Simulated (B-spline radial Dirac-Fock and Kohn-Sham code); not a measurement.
# Form factor and incoherent scattering function of Lr⁺

System: lawrencium as Lr⁺, [Rn] 5f13 6d1 7s2 (not the ground configuration).

Input file task.json (cfg lists n, l and occupation; rrms is the nuclear radius in fm):

```json
{"items": [{
  "Z": 103,
  "q": 1,
  "cfg": [[1, 0, 2], [2, 0, 2], [2, 1, 6], [3, 0, 2], [3, 1, 6], [3, 2, 10], [4, 0, 2], [4, 1, 6], [4, 2, 10], [4, 3, 14], [5, 0, 2], [5, 1, 6], [5, 2, 10], [5, 3, 13], [6, 0, 2], [6, 1, 6], [6, 2, 1], [7, 0, 2]],
  "A": 266,
  "rrms": 5.9465,
  "do": ["scatter"],
  "s": [0.0, 0.05, 0.1, 0.15, 0.2, 0.25, 0.3, 0.35, 0.4, 0.45, 0.5, 0.6, 0.7, 0.8, 0.9, 1.0, 1.1, 1.2, 1.4, 1.6, 1.8, 2.0, 2.5, 3.0, 3.5, 4.0, 5.0, 6.0],
  "pz": [0, 0.1, 0.2, 0.3, 0.4, 0.5, 0.6, 0.8, 1.0, 1.2, 1.4, 1.6, 1.8, 2.0, 2.5, 3.0, 4.0, 5.0, 7.0, 10.0, 15.0, 20.0, 30.0, 40.0, 60.0, 100.0],
  "hv_scatter": [1000, 8047.8, 10000, 17479.3, 20000, 50000, 100000, 200000]
}]}
```

Command: `python xray_run.py task.json out`

Method: configuration-average Dirac-Fock orbitals. Computed with a B-spline atomic structure program. f₀ is the Fourier transform of the spherical electron density, S the Waller-Hartree incoherent function, and s = sin θ/λ. The electron scattering factor follows from the Mott-Bethe formula f_e = 0.023934 Å⁻¹·(Z − f₀)/s².

```
s (Å⁻¹)       f₀       S  f_e (Å)
      0  102.000   0.000        –
   0.05  100.694   1.627   22.074
    0.1   97.326   4.991   13.580
   0.15   92.930   8.429   10.712
    0.2   88.203  11.687    8.854
   0.25   83.431  14.709    7.494
    0.3   78.746  17.479    6.450
   0.35   74.254  20.087    5.616
    0.4   70.040  22.595    4.930
   0.45   66.156  25.002    4.355
    0.5   62.614  27.290    3.866
    0.6   56.494  31.535    3.092
    0.7   51.452  35.449    2.518
    0.8   47.240  39.089    2.085
    0.9   43.663  42.451    1.753
      1   40.574  45.563    1.494
    1.1   37.862  48.469    1.288
    1.2   35.438  51.186    1.123
    1.4   31.198  56.001    0.877
    1.6   27.520  59.933    0.706
    1.8   24.293  63.137    0.581
      2   21.518  65.868    0.488
    2.5   16.600  71.672    0.331
      3   13.901  76.604    0.237
    3.5   12.190  80.666    0.177
      4   10.720  83.838    0.138
      5    8.059  88.243    0.091
      6    6.227  91.229    0.064
```

f₀ starts at the number of electrons, 102, and has fallen to half at s ≈ 0.71 Å⁻¹. The sum of ⟨r²⟩ over the electrons is 73.89 bohr². For an ion f_e diverges as s goes to zero, because of the net charge.
